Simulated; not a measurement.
Computed with an electronic-structure code on PBE0-D4/def2-TZVP structures; ΔE is electronic, products minus reactants. CBS: MP2 limit from def2 TZ/QZ plus the TZ coupled-cluster correction, frozen cores. This one scheme is used for every species. Scalar relativity is left out up to krypton. Each species was taken in one conformer, which may not be the lowest.

Reaction (ligand exchange at a Zn–S bond): `[OH][Zn][SH]` + `O[SiH3]` → `[OH][Zn][O][SiH3]` + H₂S

```json
{"species": "`[OH][Zn][SH]`", "CCSD(T)/CBS(def2) energy (Eh)": "-2252.58768"}
{"species": "`O[SiH3]`", "CCSD(T)/CBS(def2) energy (Eh)": "-366.69042"}
{"species": "`[OH][Zn][O][SiH3]`", "CCSD(T)/CBS(def2) energy (Eh)": "-2220.29116"}
{"species": "H₂S", "CCSD(T)/CBS(def2) energy (Eh)": "-398.97279"}
```

(1) Work out ΔE.

Largest T1 diagnostic among the species: 0.016.

Results:

(1) ΔE = (-2220.29116) + (-398.97279) − (-2252.58768) − (-366.69042) = 0.01415 Eh = +8.9 kcal/mol.

Leaving LDA and LC-ωPBE aside and taking each functional with its dispersion term where it has one, the values, not all of them listed here, spread over 3.1 kcal/mol, from CAM-B3LYP-D4 to HSE06-D4. At CCSD(T), def2-SVP lies −6.3 kcal/mol from the extrapolated value and def2-TZVPP −1.6 kcal/mol.

Wall-clock times of runs on species here (3 to 8 atoms): CCSD(T)/def2-SVP single point (2 runs), 0.15 to 0.4 s each on 2 threads; PBE0-D4/def2-TZVP vibrational analysis (4 runs), 2.9 to 68 s each on 2 to 4 threads. They ran on AMD EPYC 7R13 or Arm Neoverse V2 (where recorded). Some hosts were shared, and the program was a development build.
